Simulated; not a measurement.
Compare A (`B1CN[SiH2]1`) with its isomer B (`N=CB[SiH3]`).

Program: an electronic-structure code. Geometries: PBE0-D4/def2-TZVP. ΔE: electronic, gas phase. CBS: MP2 limit from def2 TZ/QZ plus the TZ coupled-cluster correction, frozen cores. Functionals use def2-TZVPP. B3LYP here is the variant with VWN-RPA as its local correlation; programs differ in this. Each species was taken in one conformer, which may not be the lowest.

Question: Which is lower in electronic energy at CCSD(T)/CBS, and by how much? (Estimate.)

Answer: The calculation gave: A, by 15.1 kcal/mol.

Question: Give E(B) − E(A) in kcal/mol with PBE-D4, LDA (SPW92), HF/def2-TZVPP, B3LYP-D4, ωB97M-V, PBE0-D4, CCSD(T)/def2-TZVPP. (An estimate is asked.)

Answer: Computed: PBE-D4 14.4, LDA (SPW92) 22.3, HF/def2-TZVPP 10.7, B3LYP-D4 12.2, ωB97M-V 16.5, PBE0-D4 17.6, CCSD(T)/def2-TZVPP 13.1. None reverses the order clearly.

Question: Does the order hold for the free energy at 298.15 K (harmonic terms from PBE0-D4)? (An estimate is asked.)

Answer: The calculation gave: Yes: G(B) − G(A) = +10.7 kcal/mol, for one conformer each. Modes under 60 cm⁻¹, often nearly free rotors, make the harmonic entropy too high.

Largest T1 diagnostic: 0.013.

The D4 term adds +0.9 kcal/mol with B3LYP and +0.4 kcal/mol with PBE0; it sums over pairs of atoms, weighted by their polarisabilities, and B3LYP, whose exchange is more repulsive, gets the larger term. Leaving LDA and LC-ωPBE aside and taking each functional with its dispersion term where it has one, the values, not all of them listed here, spread over 10.1 kcal/mol, from BLYP-D4 to PBE-QIDH. LDA lies +8.4 kcal/mol from PBE without D4.

Wall times of runs on species here (10 atoms): BLYP-D4/def2-TZVPP single point (2 runs), 2.5 to 4.6 s each; PBE-D4/def2-TZVPP single point (2 runs), 2.8 to 6 s each; wB97M-V/def2-TZVPP single point (2 runs), 14 to 24 s each; PBE0-D4/def2-TZVP vibrational analysis (2 runs), 2.4 to 4 min each. They ran on 2 threads of Arm Neoverse N1 or Arm Neoverse V2. The hosts were shared, so the times are rough. The program was a development build.
